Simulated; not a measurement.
Ionisation ladder of plutonium, from Pu66+ to Pu87+. Each ion is in the ground configuration listed by NIST, and IE = E(next ion) - E(this ion). Calculated with a radial shooting solver on a logarithmic mesh with Libxc functionals: non-relativistic Kohn-Sham, LDA (Slater exchange, Perdew-Wang correlation), spin-unpolarised, spherical densities, point nucleus; relativity is left out, which matters for an element this heavy.

Pu66+: configuration [Ar] 3d10; E (hartree) -23134.2107; IE, Delta-SCF (eV) 7852.4; -e(HOMO) (eV) 7765.7; HOMO 3d; IE, NIST (eV) 7830; kind theory; error (eV) +22.4
Pu67+: configuration [Ar] 3d9; E (hartree) -22845.6392; IE, Delta-SCF (eV) 8026.8; -e(HOMO) (eV) 7939.4; HOMO 3d; IE, NIST (eV) 7990; kind theory; error (eV) +36.8
Pu68+: configuration [Ar] 3d8; E (hartree) -22550.6590; IE, Delta-SCF (eV) 8202.6; -e(HOMO) (eV) 8114.5; HOMO 3d; IE, NIST (eV) 8170; kind theory; error (eV) +32.6
Pu69+: configuration [Ar] 3d7; E (hartree) -22249.2199; IE, Delta-SCF (eV) 8379.7; -e(HOMO) (eV) 8290.9; HOMO 3d; IE, NIST (eV) 8360; kind theory; error (eV) +19.7
Pu70+: configuration [Ar] 3d6; E (hartree) -21941.2721; IE, Delta-SCF (eV) 8558.1; -e(HOMO) (eV) 8468.7; HOMO 3d; IE, NIST (eV) 8540; kind theory; error (eV) +18.1
Pu71+: configuration [Ar] 3d5; E (hartree) -21626.7668; IE, Delta-SCF (eV) 8737.9; -e(HOMO) (eV) 8647.8; HOMO 3d; IE, NIST (eV) 8710; kind theory; error (eV) +27.9
Pu72+: configuration [Ar] 3d4; E (hartree) -21305.6562; IE, Delta-SCF (eV) 8918.9; -e(HOMO) (eV) 8828.2; HOMO 3d; IE, NIST (eV) 9130; kind theory; error (eV) -211.1
Pu73+: configuration [Ar] 3d3; E (hartree) -20977.8937; IE, Delta-SCF (eV) 9101.1; -e(HOMO) (eV) 9009.8; HOMO 3d; IE, NIST (eV) 9310; kind theory; error (eV) -208.9
Pu74+: configuration [Ar] 3d2; E (hartree) -20643.4340; IE, Delta-SCF (eV) 9284.5; -e(HOMO) (eV) 9192.6; HOMO 3d; IE, NIST (eV) 9520; kind theory; error (eV) -235.5
Pu75+: configuration [Ar] 3d1; E (hartree) -20302.2337; IE, Delta-SCF (eV) 9469.1; -e(HOMO) (eV) 9376.6; HOMO 3d; IE, NIST (eV) 9700; kind theory; error (eV) -230.9
Pu76+: configuration [Ar]; E (hartree) -19954.2513; IE, Delta-SCF (eV) 9958.4; -e(HOMO) (eV) 9879.2; HOMO 3p; IE, NIST (eV) 10230; kind theory; error (eV) -271.6
Pu77+: configuration [Ne] 3s2 3p5; E (hartree) -19588.2868; IE, Delta-SCF (eV) 10117.1; -e(HOMO) (eV) 10037.7; HOMO 3p; IE, NIST (eV) 10390; kind theory; error (eV) -272.9
Pu78+: configuration [Ne] 3s2 3p4; E (hartree) -19216.4889; IE, Delta-SCF (eV) 10276.2; -e(HOMO) (eV) 10196.6; HOMO 3p; IE, NIST (eV) 10570; kind theory; error (eV) -293.8
Pu79+: configuration [Ne] 3s2 3p3; E (hartree) -18838.8456; IE, Delta-SCF (eV) 10435.4; -e(HOMO) (eV) 10355.8; HOMO 3p; IE, NIST (eV) 10730; kind theory; error (eV) -294.6
Pu80+: configuration [Ne] 3s2 3p2; E (hartree) -18455.3505; IE, Delta-SCF (eV) 10594.6; -e(HOMO) (eV) 10515.1; HOMO 3p; IE, NIST (eV) 12060; kind theory; error (eV) -1465.4
Pu81+: configuration [Ne] 3s2 3p1; E (hartree) -18066.0064; IE, Delta-SCF (eV) 10753.2; -e(HOMO) (eV) 10674.1; HOMO 3p; IE, NIST (eV) 12260; kind theory; error (eV) -1506.8
Pu82+: configuration [Ne] 3s2; E (hartree) -17670.8318; IE, Delta-SCF (eV) 11074.2; -e(HOMO) (eV) 11001.7; HOMO 3s; IE, NIST (eV) 12660; kind theory; error (eV) -1585.8
Pu83+: configuration [Ne] 3s1; E (hartree) -17263.8612; IE, Delta-SCF (eV) 11214.0; -e(HOMO) (eV) 11146.0; HOMO 3s; IE, NIST (eV) 12840; kind theory; error (eV) -1626.0
Pu84+: configuration [Ne]; E (hartree) -16851.7556; IE, Delta-SCF (eV) 25985; -e(HOMO) (eV) 25774; HOMO 2p; IE, NIST (eV) 26480; kind theory; error (eV) -495.3
Pu85+: configuration [He] 2s2 2p5; E (hartree) -15896.8366; IE, Delta-SCF (eV) 26407; -e(HOMO) (eV) 26195; HOMO 2p; IE, NIST (eV) 26920; kind theory; error (eV) -513.3
Pu86+: configuration [He] 2s2 2p4; E (hartree) -14926.4084; IE, Delta-SCF (eV) 26830; -e(HOMO) (eV) 26618; HOMO 2p; IE, NIST (eV) 27400; kind theory; error (eV) -570.3
Pu87+: configuration [He] 2s2 2p3; E (hartree) -13940.4339; IE, Delta-SCF (eV) 27253; -e(HOMO) (eV) 27041; HOMO 2p; IE, NIST (eV) 27840; kind theory; error (eV) -586.8

Reference values: NIST Atomic Spectra Database (exp. = measured, semi-emp. = semi-empirical, theory = theoretical value adopted there). The ionisation energy per charge of the ion left behind rises most, in proportion, at Pu84+ ([Ne]), from 133.50 to 305.70 eV. Relativity is left out here, which matters for elements this heavy. Spin polarisation and multiplet splitting are left out, so open shells lie too high by an amount that depends on their filling.

Beside tabulated values, note that spin-unpolarised runs miss the spin-polarisation part of the exchange energy of open shells.

Time and hardware: 23 timed runs behind this took 0.03 to 0.06 s of wall time each (median 0.05 s), on one thread (processor not recorded).
